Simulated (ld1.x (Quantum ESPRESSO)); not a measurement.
**hydrogen ultrasoft: all-electron and pseudo phase curves**

H, ultrasoft, made with ld1.x (Quantum ESPRESSO) 7.5 (PBE, scalar-relativistic). Core none, reference 1s1. Waves: 1s (bound): rcut 1.05, rcutus 1.15 bohr; 1s channel at 0.5 Ry: rcut 1.05, rcutus 1.15 bohr. Local part: all-electron potential smoothed inside 0.90 bohr (lloc = -1). Core correction: none. Augmentation charge: PSQ, radius 1.05 bohr.

The phase is arctan(r·u′/u) with u = r·R(r), unwrapped; energies in Ry, scanned from -2 to 5 Ry. A pole is an energy at which the radial function vanishes at the test radius. The pseudo phase is shifted by a multiple of π to meet the all-electron one at the reference energy, and phase errors are pseudo minus all-electron; the curves can meet again beyond the range given. Levels narrower than the energy grid can be missing from the lists of poles.

```
channel  radius (bohr)  reference energy (Ry)  poles, all-electron  poles, pseudo  unbroken range about the reference energy with phases within 0.05 rad  phase error 1 Ry above the reference energy (rad)
      s           1.25                  -0.48                 2.80           2.80                                                        the whole range                                             -0.000
```

Phases in the s channel:

```tsv
E (Ry)	all-electron	pseudo
-2.00	0.794	0.794
-1.52	0.615	0.614
-1.04	0.327	0.327
-0.56	-0.103	-0.103
-0.08	-0.583	-0.583
0.40	-0.950	-0.950
0.88	-1.183	-1.183
1.36	-1.333	-1.333
1.84	-1.436	-1.436
2.32	-1.512	-1.512
2.80	-1.571	-1.571
3.28	-1.620	-1.620
3.76	-1.663	-1.663
4.24	-1.703	-1.702
4.72	-1.741	-1.740
```

Run time: the run behind this took 1.5 s (wall time) on one thread (processor not recorded).
